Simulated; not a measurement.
Tm+, configuration [Xe] 4f13 6s1. Method: Dirac Kohn-Sham, PBE, spin-unpolarised, spherical densities, finite nucleus; open shells are shared between the two j in proportion to 2j + 1; Fermi nuclear charge, rms radius 5.2256 fm; computed with a radial shooting solver on a logarithmic mesh with Libxc functionals.

Unscreened Slater integrals over Kohn-Sham orbitals (eV). Large and small components are both included.

\begin{tabular}{lr}
integral & value \\ \hline
F0(6s1/2,6s1/2) & 6.8377 \\
F0(6s1/2,4f7/2) & 8.9081 \\
G3(6s1/2,4f7/2) & 0.33417 \\
F0(6s1/2,4f5/2) & 8.9217 \\
G3(6s1/2,4f5/2) & 0.31713 \\
F0(6s1/2,5p3/2) & 8.5052 \\
G1(6s1/2,5p3/2) & 0.72519 \\
F0(4f7/2,4f7/2) & 31.840 \\
F2(4f7/2,4f7/2) & 14.628 \\
F4(4f7/2,4f7/2) & 9.0881 \\
F6(4f7/2,4f7/2) & 6.5141 \\
F0(4f7/2,4f5/2) & 32.209 \\
F2(4f7/2,4f5/2) & 14.826 \\
F4(4f7/2,4f5/2) & 9.2161 \\
G2(4f7/2,4f5/2) & 14.785 \\
G4(4f7/2,4f5/2) & 9.1918 \\
G6(4f7/2,4f5/2) & 6.5901 \\
F0(4f7/2,5p3/2) & 19.586 \\
F2(4f7/2,5p3/2) & 6.5060 \\
G2(4f7/2,5p3/2) & 3.5171 \\
G4(4f7/2,5p3/2) & 2.6526 \\
F0(4f5/2,4f5/2) & 32.586 \\
F2(4f5/2,4f5/2) & 15.032 \\
F4(4f5/2,4f5/2) & 9.3498 \\
F0(4f5/2,5p3/2) & 19.687 \\
F2(4f5/2,5p3/2) & 6.4454 \\
G2(4f5/2,5p3/2) & 3.4043 \\
G4(4f5/2,5p3/2) & 2.5821 \\
F0(5p3/2,5p3/2) & 16.300 \\
F2(5p3/2,5p3/2) & 8.7149 \\
\end{tabular}

Timing: the run behind this took 0.18 s of wall time on one thread (processor not recorded).
